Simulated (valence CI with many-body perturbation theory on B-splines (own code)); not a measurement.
## Energy levels of Es⁸⁵⁺

Calculated by configuration interaction combined with many-body perturbation theory (CI+MBPT): four valence electrons over a frozen Dirac-Fock core [Ne], radial functions for each j: 11 s, 11 p, 9 d, 7 f, 5 g, 2 h, 1 i, with the one-electron correlation potential Σ1, the two-electron term Σ2, the three-electron term Σ3, Breit, model QED; selected CI, second order for the rest (own B-spline code, finite nucleus).

No measured spectrum was set against this ion. As an estimate, large intervals hold to a few tenths of a per cent, small ones and those within an open d or f shell to about a per cent.

Levels 46 to 77 of 77, with energies above the lowest level, (3s^2 3p1/2^2) J=0. "Leading %" is the weight of the configuration and term that name the level; weights of strongly mixed levels are sums over their largest components and can fall short. In the jj column 3d3/2^4 stands for four electrons in 3d with j = 3/2. Lifetimes count E1, E2, E3, M1 and M2 decay at the calculated energies, and are blank where another channel may lead or the interval is too uncertain; long ones can be off by a factor of two.

```csv
No.,Configuration,Term,J,E (× 10³ cm⁻¹),Leading %,Second component,Leading jj,Lifetime
46,3s2.3d2,3F,2,30360,35,16 % 3s.3p2.3d 3F,3s^2 3d3/2^2 (50 %),8.55 fs
47,3s2.3d2,3P,0,30653,36,31 % 3s.3p2.3d 3P,3s^2 3d3/2^2 (57 %),7.80 fs
48,3s.3p2.3d,5D,4,31441,46,35 % 3s.3p2.3d 5F,3s 3p1/2 3p3/2 3d5/2 (99 %),5.24 ps
49,3s.3p.3d2,5G°,2,31533,30,23 % 3s.3p.3d2 3F°,3s 3p1/2 3d3/2^2 (68 %),611 fs
50,3s.3p2.3d,3P,2,31686,34,17 % 3s.3p2.3d 5P,3s 3p1/2 3p3/2 3d5/2 (97 %),192 fs
51,3s.3p2.3d,3G,5,31706,64,36 % 3s.3p2.3d 5F,3s 3p1/2 3p3/2 3d5/2 (100 %),21.0 ps
52,3p3.3d,3P°,0,31761,45,16 % 3p3.3d 5D°,3p1/2^2 3p3/2 3d3/2 (68 %),242 fs
53,3s.3p2.3d,3F,3,31791,37,34 % 3s.3p2.3d 5P,3s 3p1/2 3p3/2 3d5/2 (99 %),454 fs
54,3s.3p.3d2,5G°,3,31800,12,12 % 3s.3p.3d2 3G°,3s 3p1/2 3d3/2^2 (62 %),565 fs
55,3s.3p.3d2,5G°,2,31809,23,13 % 3p3.3d 3D°,3p1/2^2 3p3/2 3d3/2 (50 %),63.3 fs
56,3p3.3d,3D°,1,31856,29,23 % 3p3.3d 3P°,3p1/2^2 3p3/2 3d3/2 (83 %),102 fs
57,3s.3p2.3d,3D,3,31914,59,13 % 3s.3p2.3d 3F,3s 3p1/2 3p3/2 3d5/2 (96 %),197 fs
58,3s.3p2.3d,3P,1,31946,32,28 % 3s.3p2.3d 3D,3s 3p1/2 3p3/2 3d5/2 (99 %),422 fs
59,3s.3p2.3d,3F,4,31967,42,32 % 3s.3p2.3d 1G,3s 3p1/2 3p3/2 3d5/2 (95 %),300 fs
60,3p3.3d,3F°,3,31998,17,13 % 3p3.3d 3G°,3p1/2^2 3p3/2 3d3/2 (61 %),25.9 fs
61,3s.3p2.3d,1D,2,32010,34,15 % 3s.3p2.3d 3P,3s 3p1/2 3p3/2 3d5/2 (97 %),128 fs
62,3s.3p2.3d,3D,3,32075,31,16 % 3s2.3d2 3F,3s 3p1/2 3p3/2 3d5/2 (83 %),44.9 fs
63,3s.3p2.3d,3F,4,32102,48,22 % 3s.3p2.3d 3G,3s 3p1/2 3p3/2 3d5/2 (84 %),75.6 fs
64,3s.3p2.3d,3P,1,32134,19,18 % 3s.3p2.3d 1P,3s 3p1/2 3p3/2 3d5/2 (84 %),99.7 fs
65,3s2.3d2,3P,2,32274,14,14 % 3s.3p2.3d 3D,3s 3p1/2 3p3/2 3d5/2 (71 %),140 fs
66,3s.3p2.3d,3F,3,32287,20,20 % 3s.3p2.3d 1F,3s 3p1/2 3p3/2 3d5/2 (82 %),36.2 fs
67,3s.3p2.3d,3D,1,32287,26,23 % 3s.3p2.3d 3S,3s 3p1/2 3p3/2 3d5/2 (91 %),215 fs
68,3s.3p2.3d,3P,0,32316,53,41 % 3s.3p2.3d 1S,3s 3p1/2 3p3/2 3d5/2 (96 %),197 fs
69,3s.3p.3d2,3D°,1,32319,35,24 % 3s.3p.3d2 5F°,3s 3p1/2 3d3/2^2 (97 %),20.1 fs
70,3s.3p.3d2,3P°,0,32332,35,31 % 3s.3p.3d2 5D°,3s 3p1/2 3d3/2^2 (68 %),16.9 fs
71,3s.3p.3d2,3P°,1,32412,24,21 % 3s.3p.3d2 3D°,3s 3p1/2 3d3/2^2 (86 %),17.2 fs
72,3s.3p2.3d,3D,2,32417,33,27 % 3s.3p2.3d 3P,3s 3p1/2 3p3/2 3d5/2 (99 %),22.8 fs
73,3s.3p.3d2,3D°,2,32452,15,14 % 3s.3p.3d2 5F°,3s 3p1/2 3d3/2^2 (83 %),12.5 fs
74,3s2.3d2,3F,3,32694,61,12 % 3s.3p2.3d 3F,3s^2 3d3/2 3d5/2 (61 %),14.6 fs
75,3s2.3d2,1G,4,32777,61,19 % 3s2.3d2 3F,3s^2 3d3/2 3d5/2 (80 %),17.8 fs
76,3s2.3d2,3P,2,32798,34,17 % 3s2.3d2 1D,3s^2 3d3/2 3d5/2 (67 %),14.5 fs
77,3s2.3d2,3P,1,32848,75,9 % 3s.3p2.3d 3P,3s^2 3d3/2 3d5/2 (75 %),15.2 fs
```

Time and hardware: the calculation behind this took 3.5 min on one thread of Arm Neoverse V1. The host was shared with other jobs, which can slow a run.
